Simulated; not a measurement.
Exchange energies: the exact (Fock) value of the Kohn-Sham orbitals and density-functional approximations, in hartree. Species: No [Rn] 5f14 7s2; C3+ [He] 2s1; Cs+ [Xe]; Re [Xe] 4f14 5d5 6s2; Mn [Ar] 3d5 4s2. All-electron calculation, non-relativistic Kohn-Sham, PBE, spin-polarised, spherical densities, point nucleus. Program: a radial shooting solver on a logarithmic mesh with Libxc functionals. Every spin shell is full or empty, so the densities are truly spherical. Functionals are evaluated on that one density, not self-consistently.

functional,No,C3+,Cs+,Re,Mn
exact,-511.719,-3.94226,-183.955,-309.923,-50.8762
LDA,-494.54,-3.4174,-175.32,-298.10,-47.613
PBEsol,-503.62,-3.7220,-179.89,-304.54,-49.474
PW86,-509.54,-3.9601,-183.49,-309.16,-51.131
OPTX,-523.09,-3.9367,-186.35,-315.89,-51.199
WC,-509.08,-3.8119,-182.41,-308.28,-50.357
AM05,-495.34,-3.5328,-175.88,-298.75,-47.948
B86b,-511.83,-3.9274,-183.90,-310.29,-51.028
G96,-514.37,-3.9380,-184.59,-311.68,-51.087
EV93,-509.03,-4.1157,-183.25,-308.74,-51.233
APBE,-512.94,-3.9535,-184.45,-311.07,-51.250
TPSS,-509.44,-3.9569,-183.34,-308.97,-51.009
SCAN,-511.84,-3.9383,-184.21,-310.37,-51.080
Tao-Mo,-507.70,-3.9619,-182.42,-307.65,-50.755

Run times: 5 timed runs behind this took 0.08 to 0.31 s of wall time each (median 0.18 s), on one thread (processor not recorded).
